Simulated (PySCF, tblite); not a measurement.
C₆H₁₀N₂Si.
Structure used (GFN2-xTB), in Å, numbered top down from 1:
```
atom  x, y, z in Å
C1     3.149    1.788    0.308
C2     2.599    0.826   -0.159
Si3    1.745   -0.651   -0.875
C4     2.919   -2.078   -0.573
N5     3.642   -2.949   -0.396
C6     0.129   -1.023    0.055
C7    -0.839    0.153    0.020
N8    -2.112   -0.221    0.604
C9    -3.065    0.868    0.635
H10    3.634    2.628    0.716
H11    1.569   -0.506   -2.325
H12   -0.369   -1.891   -0.381
H13    0.340   -1.278    1.097
H14   -0.381    1.025    0.526
H15   -1.036    0.448   -1.017
H16   -1.961   -0.570    1.547
H17   -3.288    1.165   -0.391
H18   -2.701    1.754    1.178
H19   -3.984    0.522    1.104
```

Method: PBE0/pcSseg-1 in PySCF (dipole) on a GFN2-xTB geometry, gas phase.

Masses are those of the commonest isotopes; rigid-rotor values at the optimised geometry. The values belong to one conformer with, in the numbering `[CH:1]#[C:2][Si@@H:3]([C:4]#[N:5])[CH2:6][CH2:7][NH:8][CH3:9]`, C2–Si3–C6–C7 59°, Si3–C6–C7–N8 173°, C6–C7–N8–C9 178°.

Q: Give the principal moments of inertia and the rotational constants in MHz.

A: Ia = 240.47, Ib = 798.35, Ic = 983.10 u·Å²; 505379 MHz·u·Å²/I gives A = 2102, B = 633.0, C = 514.1 MHz.

Q: What kind of rotor is it?

A: An asymmetric top; Ray's κ = -0.850.

Q: What does the inertial defect say?

A: Not planar: Δ = Ic − Ia − Ib = -55.72 u·Å². For a rigid frame Δ = −2 Σ m c², so Σ m c² = 27.86 u·Å² lies off the ab plane: 11.26 from hydrogen and 16.60 from heavier atoms. The atom farthest from that plane is 2.06 Å away.

Q: Give the other two planar moments, Paa and Pbb, and the rms extents of the mass along the axes.

A: Paa = Σ m a² = (Ib + Ic − Ia)/2 = 770.49 and Pbb = Σ m b² = (Ia + Ic − Ib)/2 = 212.61 u·Å². With the mass M = 138.06 u, the rms extents √(P/M) along a, b and c are 2.36, 1.24, 0.45 Å.

Q: Where do the levels up to J = 4 lie, in K?

A: Above 0(0,0), as E/k:
J = 1: 1(0,1) 0.055, 1(1,1) 0.126, 1(1,0) 0.131
J = 2: 2(0,2) 0.165, 2(1,2) 0.230, 2(1,1) 0.247, 2(2,1) 0.459, 2(2,0) 0.459
J = 3: 3(0,3) 0.329, 3(1,3) 0.386, 3(1,2) 0.421, 3(2,2) 0.624, 3(2,1) 0.625, 3(3,1) 0.991, 3(3,0) 0.991
J = 4: 4(0,4) 0.546, 4(1,4) 0.594, 4(1,3) 0.651, 4(2,3) 0.844, 4(2,2) 0.849, 4(3,2) 1.211, 4(3,1) 1.211, 4(4,1) 1.724, 4(4,0) 1.724
The levels of one J sum to (2J + 1)J(J + 1)(A + B + C)/3.

Q: Which lines would a microwave search look for?

A: The dipole components are |μa| = 3.64 D, |μb| = 2.86 D, |μc| = 0.17 D. Intensities carry the squares of the components, which stand as 1.00 : 0.62 : 0.00 (a : b : c). Some lines, for components of 0.1 D or more:

```csv
type,branch,"J(Ka,Kc)",MHz,lower level (cm⁻¹)
a,Q,"3(1,2) ← 3(1,3)",714,0.269
a,R,"1(0,1) ← 0(0,0)",1147,0.000
c,Q,"3(1,3) ← 3(0,3)",1202,0.228
b,Q,"1(1,0) ← 1(0,1)",1588,0.038
b,Q,"2(1,1) ← 2(0,2)",1713,0.115
c,R,"1(1,0) ← 0(0,0)",2735,0.000
a,R,"3(1,2) ← 2(1,1)",3615,0.172
c,Q,"4(2,3) ← 4(1,3)",4003,0.453
a,R,"4(3,2) ← 3(3,1)",4602,0.688
a,R,"4(3,1) ← 3(3,0)",4603,0.688
b,Q,"2(2,1) ← 2(1,2)",4763,0.160
a,R,"4(1,3) ← 3(1,2)",4812,0.292
c,Q,"3(3,1) ← 3(2,1)",7610,0.435
b,Q,"4(3,2) ← 4(2,3)",7663,0.586
b,R,"3(2,1) ← 2(1,2)",8239,0.160
b,R,"4(2,3) ← 3(1,2)",8815,0.292
c,R,"4(2,3) ← 3(1,3)",9528,0.269
c,Q,"4(4,1) ← 4(3,1)",10683,0.842
c,R,"3(3,1) ← 2(2,1)",11086,0.319
b,R,"3(3,0) ← 2(2,1)",11086,0.319
c,R,"4(3,1) ← 3(2,1)",12214,0.435
c,R,"4(3,2) ← 3(2,2)",12246,0.433
b,R,"4(4,1) ← 3(3,0)",15286,0.688
c,R,"4(4,0) ← 3(3,0)",15286,0.688
b,R,"4(4,0) ← 3(3,1)",15286,0.688
```

Q: Estimate the classical rotational partition function at 10 K, 25 K and 50 K.

A: Point group C1, symmetry number σ = 1; q = (√π/σ)·√((kT/h)³/(ABC)), k/h = 20836.6 MHz/K: 6450 at 10 K, 25500 at 25 K, 72100 at 50 K.

Its GFN2-xTB frequencies are all real (lowest 34 cm⁻¹). Constants of a rigid frame at the computed geometry: no zero-point averaging, no centrifugal distortion. A rigid rotor knows nothing of inversion at nitrogen or internal rotation, which can split or shift real lines. Quadrupole hyperfine structure (14N) is left out.

Wall times with 19 atoms in the input: PBE0/pcSseg-1 NMR shielding in PySCF, 48 s, on one thread of Arm Neoverse V2. Time covers all that its run computed. The hosts were shared, so the times are rough.
